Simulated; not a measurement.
All-electron atom: the potassium ion K+ in [Ar].

All-electron calculation, scalar-relativistic Kohn-Sham, PBEsol, spin-unpolarised, spherical densities, finite nucleus; Fermi nuclear charge, rms radius 3.4349 fm. Program: a radial shooting solver on a logarithmic mesh with Libxc functionals.

Energy parts (eV):
| part | energy |
|---|---|
| total | -16357.548 |
| kinetic | 16453.265 |
| electron-nucleus | -38844.094 |
| Hartree | 6915.679 |
| exchange-correlation | -882.398 |

Orbitals (lengths in bohr, moments of r in powers of bohr; r(90%) holds 90 % of the orbital's charge):
orbital  occ.  eigenvalue (eV)      <r>  r(90%)
1s          2        -3523.335  0.08113   0.145
2s          2        -358.9796   0.3881   0.605
2p          6        -286.0200   0.3508   0.580
3s          2         -41.3380    1.268    1.91
3p          6         -24.8295    1.426    2.22

The highest occupied level is 3p at -24.830 eV. Summed over all electrons, <r^2> = 19.49 bohr^2, which gives a Langevin (diamagnetic) susceptibility term of -15.4 x 10^-6 cm^3/mol.

The run behind this took 0.07 s of wall time on one thread (processor not recorded).
